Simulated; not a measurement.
## Worked example: C2H9NSi + C2H4O2 → C2H8OSi + C2H5NO

Species: C2H9NSi `CC[SiH2]N`, singlet; C2H4O2 (acetic acid) `CC(=O)O`, singlet; C2H8OSi `CC[SiH2]O`, singlet; C2H5NO (acetamide) `CC(N)=O`, singlet. The partners trade NH2 for OH: Si–NH2 and C–OH bonds give way to Si–OH and C–NH2.

Shapes, held fixed at every level: PBE0-D4/def2-TZVP. Flexible molecules stand in one conformer, not always the lowest. Programs: an electronic-structure code. The zero-point and thermal change to 298 K, harmonic and unscaled (PBE0-D4/def2-TZVP), is +0.1 kJ/mol.

At CCSD(T)/CBS estimate; 1 Eh = 2625.50 kJ/mol:

| species | energy (Eh) |
| --- | --- |
| C2H9NSi | -425.338987 |
| C2H4O2 | -228.875292 |
| C2H8OSi | -445.225896 |
| C2H5NO | -209.004364 |

Q: Work out ΔH(298 K) of the reaction at this level.

A: 
1. Products less reactants: (-445.225896) + (-209.004364) − [(-425.338987) + (-228.875292)] = -0.015981 Eh = -42.0 kJ/mol.
2. With the thermal change: -42.0 + (+0.1) = -41.9 kJ/mol.

Other levels give -43.5 (HF/def2-TZVPP) to -29.8 kJ/mol (CCSD/def2-SVP). No measured value is set beside it here. The CBS estimate extrapolates MP2 from def2-TZVPP and def2-QZVPP and adds CCSD(T) − MP2 in the triple-zeta set, cores frozen.

Run times: 24 of the runs behind this (inputs of 8 to 13 atoms) took 1.1 s to 2.2 min of wall time each (median 2.8 s), on 2 to 4 threads of Arm Neoverse V1 or Intel Xeon Platinum 8581C (where recorded). Some hosts were shared, so the times are rough. The program was a development build.
